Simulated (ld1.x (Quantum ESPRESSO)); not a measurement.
# LDA (PZ) TM dataset for polonium, scalar-relativistic all-electron reference.

ld1.x (Quantum ESPRESSO) 7.5 input, shortened:

```
&input
   title='Po', zed=84., rel=1, dft='PZ', iswitch=3,
   config='[Xe] 4f14 5d10 5f-2 6s2 6p2'
 /
 &inputp
   pseudotype=2, tm=.true., lloc=2,
   nlcc=.true., rcore=1.10
 /
4
6S  1  0   2.00   0.00  1.85  1.85  0.0
5P  2  1   6.00   0.00  1.55  1.55  0.0
5F  4  3  -2.00   0.05  2.05  2.05  0.0
5D  3  2  10.00   0.00  1.95  1.95  0.0
 &test
   configts(1)='5p6 5d10 6s2 6p2'
 /
```

Occupied shells without a wave of their own: 6p. They enter only through the test configuration that unscreens the potential, and ld1.x also counts them in the model core charge.

- Cutoffs needed: 70 Ry and 90 Ry (the cutoffs (Ry, on a coarse ladder) from which the occupation-weighted sum of valence levels, in a spherical-Bessel basis at the reference potential, stays within 10 and 1 mRy of its value at 400 Ry)
- Ghost test: ghost state, extra bound levels that the all-electron valence spectrum of the same l lacks: s at -126.2 eV; a true bound ghost makes a file unfit for plane-wave use (spherical-Bessel basis up to 400 Ry, 20 bohr box)
- Largest excitation error: -308 meV (all-electron minus pseudo) for 5p6 5d10 6s2 6p4.3, out of 7 test configurations

Note: ghost state, extra bound levels that the all-electron valence spectrum of the same l lacks: s at -126.2 eV. A true bound ghost makes a file unfit for plane-wave use. ld1.x takes every shell without a wave as core, so the model core holds the 6p electrons as well and exchange and correlation see them twice. This cancels in the reference configuration, but the file is broken for other ones, and its errors say nothing about a proper core correction.

Cost: the calculation behind this needed 2.8 s of wall time on one thread (processor not recorded).
